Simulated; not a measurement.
Harmonic frequencies (cm⁻¹) at PBE0-D4/def2-TZVP from the program: 78, 78, 95, 95, 95, 250, 250, 250, 377, 377, 379, 379, 379, 469, 537, 537, 537, 2350, 2350, 2350, 2355.

(1) Which molecule is it?
A. `[CH3][GeH2][F]`
B. `N#[C][Ge]([C]#N)([C]#N)[C]#N`
C. `[CH3][GeH2][SH]`
D. `[OH][GeH2][SiH3]`

Answers

(1) B.

Wall times of runs on species here: PBE0-D4/def2-TZVP vibrational analysis (4 runs), 64 to 93 s each. They ran on 2 threads of AMD EPYC 7R13 (where recorded), plus one NVIDIA H100 GPU for one of the runs. Some shared hosts and GPUs; development build.
